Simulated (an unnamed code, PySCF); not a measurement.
Species: CH4BF2O (charge +1, singlet). It need not be the lowest isomer of its formula. 
Geometry from a B3LYP-D3(BJ)/def2-TZVP (unnamed code) optimisation:
```
O
H 1 0.9749
B 1 1.4422 2 117.47
F 3 1.2886 1 116.16 2 -179.92
F 3 1.2896 4 128.68 1 -180.00
C 1 1.5180 2 115.24 3 -179.82
H 6 1.0836 1 105.08 2 -179.50
H 6 1.0845 7 112.57 1 -114.91
H 6 1.0845 7 112.59 8 -130.12
```
Charge +1, spin multiplicity 1.

Total electronic energies in hartree. Valence correlation only, unless marked. No spin-orbit coupling. Non-relativistic. CBS(X,Y): correlation extrapolated as X^-3; Hartree-Fock from the larger set. [CCSD(T)-MP2]/basis is that difference in the basis named.

| level | program | energy (Eh) |
|---|---|---|
| HF/6-31G* | unnamed code | -338.49730 |
| HF/cc-pwCVTZ | unnamed code | -338.63975 |
| HF-D3(BJ)/def2-TZVPD | PySCF + dftd3 | -338.69060 |
| BLYP-D4/def2-TZVPD | unnamed code + dftd4 | -340.21578 |
| r2SCAN-D4/def2-TZVPD | unnamed code + dftd4 | -340.10737 |
| PBE0/6-31G* | unnamed code | … |
| B2GP-PLYP-D3(BJ)/def2-TZVPD | unnamed code + dftd3 | -339.99907 |
| B2PLYP-D3(BJ)/def2-TZVPD | unnamed code + dftd3 | -340.05694 |
| RPA@PBE/cc-pVTZ | unnamed code | -340.12117 |
| MP2/cc-pVTZ | unnamed code | -339.63135 |
| MP2/cc-pwCVTZ | unnamed code | -339.65593 |
| RI-MP2/CBS(cc-pVTZ,cc-pVQZ) | unnamed code | -339.7976 |
| SCS-MP2/STO-3G | unnamed code | -334.18626 |
| RI-MP2/CBS(cc-pVTZ,cc-pVQZ)+[CCSD(T)-MP2]/cc-pVDZ | unnamed code | -339.8425 |
| RI-MP2/CBS(cc-pVTZ,cc-pVQZ)+[CCSD(T)-MP2]/cc-pVTZ | unnamed code | -339.8490 |

Task: Fill in the missing entries.

Result: 
- PBE0/6-31G*, energy (Eh): -339.75678
